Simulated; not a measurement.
The structure below was handed to an optimiser as a first guess. [Al(Me)(OSiOH3)]+, reference geometry (rough xTB geometry).

```xyz
13

Al    -1.0602     0.8682     0.5713
C     -2.5512     1.8614     1.3699
H     -2.9480     1.2955     2.2197
H     -3.3383     1.9929     0.6179
H     -2.1977     2.8407     1.7117
O      0.1538     0.0389    -0.0896
Si     1.3580    -1.0195    -0.7517
O      1.0179    -2.3604     0.0525
O      2.7571    -0.2977    -0.4555
O      1.0629    -1.1172    -2.3183
H      1.0306    -3.2274    -0.3450
H      3.2090    -0.2997     0.3852
H      1.5063    -0.5757    -2.9680
```
Charge +1, spin multiplicity 1.

Level of theory: PBE0/def2-SVP, restricted.

After 20 energy evaluations the energy has fallen by 3.30 kcal/mol and the intended bonds are there, in a shape that is linear. The end point (C1): very flat minimum (lowest mode 3 cm⁻¹; its symmetry is not resolved).

Final distances Al1–C2 1.904 Å, Al1–O6 1.629 Å; angles at Al1 178°.

Another start of this set ends 25.9 kcal/mol lower at this level (a silanol oxygen, O9, has also bonded to Al1, closing an Al–O–Si–O four-ring; the three-coordinate Al1 is planar with angles of 82°, 130° and 147°; C1). Bonds are judged by distance (1.2 times the sum of covalent radii, 1.32 for bridging hydrogen, 1.5 where pieces are held stiffly; atoms across a flat four-ring of two O, N, S or halogen bridges, and doubly bridged s-block atoms, are not joined).
